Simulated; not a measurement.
Input (r2SCAN/def2-TZVP):

Input:
```yaml
crystal:
  periodic: [false, false, false]
  atoms:
    - {symbol: K, position_ang: [-0.00000000, -0.00000000, -1.98622517]}
    - {symbol: K, position_ang: [0.00000000, 0.00000000, 1.98622517]}
basis:
  gaussian:
    orbitals: def2-TZVP
hamiltonian:
  xc: {name: r2SCAN}
relax: {f_tol: 0.003, max_steps: 100}
```

Output:

```
Functional definition: r2SCAN
integrals: 0.03 GiB planned
650 factors; their error is unknown
mean field: 0.16 GiB planned
mean field evaluation 1: about -32646.8759 eV, gradient 6.1e0 eV
mean field evaluation 2: about -32646.8563 eV, gradient 7.5e0 eV
mean field evaluation 4: about -32647.0221 eV, gradient 8.2e-2 eV
mean field evaluation 8: about -32646.9953 eV, gradient 3.7e-4 eV
mean field evaluation 16: about -32646.9953 eV, gradient 1.6e-6 eV
mean field -32646.99529269 eV, -1199.7549480780 hartree, gradient 1.6e-6 eV, S^2 0.000000; 0 other end points of the search recorded, 0 dependent functions left out
the calculation of the forces begins
reference -32646.99530677 eV, -1199.7549485956 hartree; 19, 19 occupied and 47, 47 virtual orbitals, 650 factors
relax step   1: F+E_penalty+E_count = -32646.99529269 eV  Δ(F+E_penalty+E_count) = +0.000e0 eV  max|allowed force component| = 6.404e-2 eV/Å  Δτ_max = 0.0000 Å  (29 SCF iters, accepted)
these checks for a lower state are left out or cut short: starts, cluster_reference, orbital_swaps, neighbouring_geometries, increment
integrals: 0.03 GiB planned
650 factors; their error is unknown
mean field: 0.16 GiB planned
mean field -32646.99586438 eV, -1199.7549690874 hartree, gradient 3.7e-5 eV, S^2 0.000000; 0 other end points of the search recorded, 0 dependent functions left out
the calculation of the forces begins
reference -32646.99587846 eV, -1199.7549696049 hartree; 19, 19 occupied and 47, 47 virtual orbitals, 650 factors
relax step   2: F+E_penalty+E_count = -32646.99586438 eV  Δ(F+E_penalty+E_count) = -5.717e-4 eV  max|allowed force component| = 5.800e-2 eV/Å  Δτ_max = 0.0047 Å  (21 SCF iters, accepted)
these checks for a lower state are left out or cut short: starts, cluster_reference, orbital_swaps, neighbouring_geometries, increment
integrals: 0.03 GiB planned
650 factors; their error is unknown
mean field: 0.16 GiB planned
mean field -32646.99858771 eV, -1199.7550691678 hartree, gradient 1.9e-5 eV, S^2 0.000000; 0 other end points of the search recorded, 0 dependent functions left out
the calculation of the forces begins
reference -32646.99860180 eV, -1199.7550696858 hartree; 19, 19 occupied and 47, 47 virtual orbitals, 650 factors
relax step   3: F+E_penalty+E_count = -32646.99858771 eV  Δ(F+E_penalty+E_count) = -2.723e-3 eV  max|allowed force component| = 3.606e-3 eV/Å  Δτ_max = 0.0450 Å  (29 SCF iters, accepted)
these checks for a lower state are left out or cut short: starts, cluster_reference, orbital_swaps, neighbouring_geometries, increment
integrals: 0.03 GiB planned
650 factors; their error is unknown
mean field: 0.16 GiB planned
mean field evaluation 32: about -32646.9986 eV, gradient 1.1e-5 eV
mean field -32646.99859913 eV, -1199.7550695877 hartree, gradient 1.9e-5 eV, S^2 0.000000; 0 other end points of the search recorded, 0 dependent functions left out
the calculation of the forces begins
reference -32646.99861323 eV, -1199.7550701057 hartree; 19, 19 occupied and 47, 47 virtual orbitals, 650 factors
relax step   4: F+E_penalty+E_count = -32646.99859913 eV  Δ(F+E_penalty+E_count) = -1.143e-5 eV  max|allowed force component| = 2.364e-4 eV/Å  Δτ_max = 0.0034 Å  (20 SCF iters, accepted)
integrals: 0.03 GiB planned
650 factors; their error is unknown
mean field: 0.16 GiB planned
mean field -32646.99859913 eV, -1199.7550695877 hartree, gradient 1.9e-5 eV, S^2 0.000000; 1 other end points of the search recorded, 0 dependent functions left out
the calculation of the forces begins
reference -32646.99861323 eV, -1199.7550701057 hartree; 19, 19 occupied and 47, 47 virtual orbitals, 650 factors
Total energy: -32646.99861323 eV, -1199.7550701057 hartree
Atom 0 at     0.000000     0.000000    -2.039310 Å, force     0.000000     0.000000     0.000236 eV/Å
Atom 1 at    -0.000000    -0.000000     2.039310 Å, force     0.000000     0.000000    -0.000236 eV/Å
Dipole moment:    -0.000000    -0.000000     0.000000 e Å
```
